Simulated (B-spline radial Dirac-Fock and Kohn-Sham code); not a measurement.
# X-ray scattering factor of Ac⁵³⁺

System: actinium as Ac⁵³⁺, [Ar] 3d10 4s2 4p6.

Level of theory: Dirac-Fock orbitals of the configuration average with a finite nucleus; a radial atomic solver. f₀ is the Fourier transform of the spherical electron density, S the Waller-Hartree incoherent function, and s = sin θ/λ.

```csv
s (Å⁻¹),f₀,S
0,36.000,0.000
0.05,35.975,0.025
0.1,35.898,0.101
0.15,35.772,0.226
0.2,35.597,0.398
0.25,35.374,0.615
0.3,35.105,0.875
0.35,34.792,1.172
0.4,34.437,1.505
0.45,34.042,1.868
0.5,33.612,2.258
0.6,32.653,3.101
0.7,31.587,4.004
0.8,30.438,4.939
0.9,29.235,5.885
1,28.002,6.826
1.1,26.763,7.753
1.2,25.537,8.659
1.4,23.190,10.394
1.6,21.055,12.011
1.8,19.167,13.497
2,17.522,14.843
2.5,14.255,17.637
3,11.735,19.892
3.5,9.665,21.867
4,8.009,23.618
5,5.925,26.479
6,4.944,28.588
```

f₀ starts at the number of electrons, 36, and has fallen to half at s ≈ 1.94 Å⁻¹. The sum of ⟨r²⟩ over the electrons is 1.381 bohr².

Values without a named source are computed, but for edge energies of neutral atoms, which are taken from tables.
